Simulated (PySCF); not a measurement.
bismuth atom (Bi), quartet (core potentials on Bi); M06L/def2-SV(P) run with PySCF.

This input is right and runs as meant.

PySCF was given this input:
```python
from pyscf import gto, scf, dft

mol = gto.M(
    atom='''
Bi    0.00000000    0.00000000    0.00000000
''',
    basis='def2-sv(p)',
    ecp={'Bi': 'def2-sv(p)'},
    spin=3,
    verbose=5,
)

mf = dft.UKS(mol)
mf.xc = 'm06l'
mf.kernel()
```

It converges to -214.71433 Eh.

Edit:
```diff
-mf = dft.UKS(mol)
+mf = dft.RKS(mol)
 mf.xc = 'm06l'
```

What happens when this is run?

A restricted method was typed for an open shell. The run ends without an error, but with the result of another method (restricted open-shell): -214.71393 Eh against -214.71433 Eh for the correct input (0.249 kcal/mol).

Edit:
```diff
 mf = dft.UKS(mol)
-mf.xc = 'm06l'
+mf.xc = 'm0l'
 mf.kernel()
```

What happens when this is run?

The functional is misspelt as m0l. The program stops before any SCF cycle: `KeyError: "LibXCFunctional: name 'M0L' not found."`.
